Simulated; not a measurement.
Reactions of C4H5F, SMILES `C=CC=CF`.

Isolated molecules relaxed with PBE0-D4/def2-TZVP; ΔE leaves out vibrations. CCSD(T)/CBS adds triple-zeta CCSD(T) − MP2 to the extrapolated MP2 energy (def2 sets, frozen cores). This one scheme is used for every species. Double bonds are as drawn, so ΔE can hold a change between cis and trans. One conformer a species, not always the lowest.

Q: Order these by ΔE at CCSD(T)/CBS, lowest first. (Estimate.)
A. `C=C/C=C\F` + `[AlH2][SH]` → `F/C=C/[S][AlH2]` + `C=C`
B. `C=C/C=C\F` + `CCN` → `C=CNCC` + `C=CF`
C. `C=C/C=C\F` + H–F → `C=CF` + `C=CF`

A: B (+24.1 kJ/mol), A (+51.9 kJ/mol), C (+69.2 kJ/mol).

Largest T1 diagnostic: 0.013, for `F/C=C/[S][AlH2]`.

Wall times of runs on species here: PBE0-D4/def2-TZVP vibrational analysis (5 runs), 1.2 to 47 s each. They ran on 2 threads of AMD EPYC 7R13 (where recorded). Some shared hosts; development build.
